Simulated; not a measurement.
What each rung costs, and what it gives

Saddle point of CH$_{10}$FNSi, singlet (CH₆Si ([CH3][SiH3]) + NH₃ + HF → CH₅FSi ([CH3][SiH2][F]) + NH₃ + H₂; bonds formed: Si1–F7, H2–H8, H6–N9; bonds broken: Si1–H2, H6–F7, H8–N9), PBE0-D4/def2-TZVP structure:

Si1  (-1.041, 0.281, -0.651)
H2  (-0.464, -1.172, -0.085)
H3  (-1.563, -0.650, -1.741)
H4  (-2.314, 1.064, -0.507)
C5  (0.352, 1.143, -1.571)
H6  (0.471, -0.151, 2.003)
F7  (-0.623, 0.815, 0.970)
H8  (0.190, -1.260, 0.811)
N9  (0.794, -1.113, 1.832)
H10  (1.131, 0.429, -1.853)
H11  (-0.038, 1.571, -2.498)
H12  (0.807, 1.943, -0.984)
H13  (1.799, -1.153, 1.707)
H14  (0.499, -1.747, 2.566)
(Å)

Barriers are electronic and count from the start structure reached by relaxing down the imaginary mode.

Program: an electronic-structure code. Basis: as named in each row. Cores are frozen in the correlated methods. B3LYP uses VWN-RPA correlation. Extrapolation: Hartree–Fock as exp(−7.88 √X), correlation as X^−2.97.

Times are rough, for one single point on 8 threads of a shared host (Arm Neoverse V2).

The estimate by CCSD(T) at an estimated basis limit (MP2 extrapolated from triple and quadruple zeta, plus CCSD(T) − MP2 in triple zeta) is 30.28 kcal/mol.

```
      method       basis  time (s)  barrier (kcal/mol)  method less estimate
          HF      STO-3G   under 1               84.05                 53.77
      PBE-D4      STO-3G   under 1               33.79                  3.51
       SPW92    def2-SVP   under 1               13.16                -17.12
    B3LYP-D4       6-31G   under 1               28.38                 -1.90
      PBE-D4    def2-SVP   under 1               21.45                 -8.83
     PBE0-D4    def2-SVP   under 1               25.21                 -5.07
       SPW92  def2-TZVPP   under 1               15.12                -15.16
      PBE-D4  def2-TZVPP         1               23.47                 -6.82
     BLYP-D4  def2-TZVPP         1               26.25                 -4.04
    B3LYP-D4  def2-TZVPP         2               28.13                 -2.16
    BHLYP-D4  def2-TZVPP         2               31.00                  0.71
     PBE0-D4  def2-TZVPP         2               26.32                 -3.97
CAM-B3LYP-D4  def2-TZVPP         2               28.28                 -2.00
     wB97M-V    def2-SVP         2               26.06                 -4.22
   r2SCAN-D4  def2-TZVPP         2               23.33                 -6.95
  r2SCAN0-D4  def2-TZVPP         3               26.01                 -4.27
      B2PLYP  def2-TZVPP         3               29.82                 -0.46
    PBE-QIDH  def2-TZVPP         3               28.78                 -1.51
     CCSD(T)    def2-SVP         3               33.06                  2.78
  RPA on PBE  def2-TZVPP         3               31.88                  1.60
     wB97X-V  def2-TZVPP         4               28.99                 -1.29
     wB97M-V  def2-TZVPP         4               27.89                 -2.39
      B97M-V  def2-TZVPP         5               23.46                 -6.82
         MP2  def2-QZVPP        15               29.83                 -0.45
     CCSD(T)  def2-TZVPP       110               31.24                  0.95
```

All methods are single points on the PBE0-D4 structures.

No T1 diagnostic of these runs exceeds 0.011.

Labels in which every atom is bracketed show which atoms are joined, not bond orders.
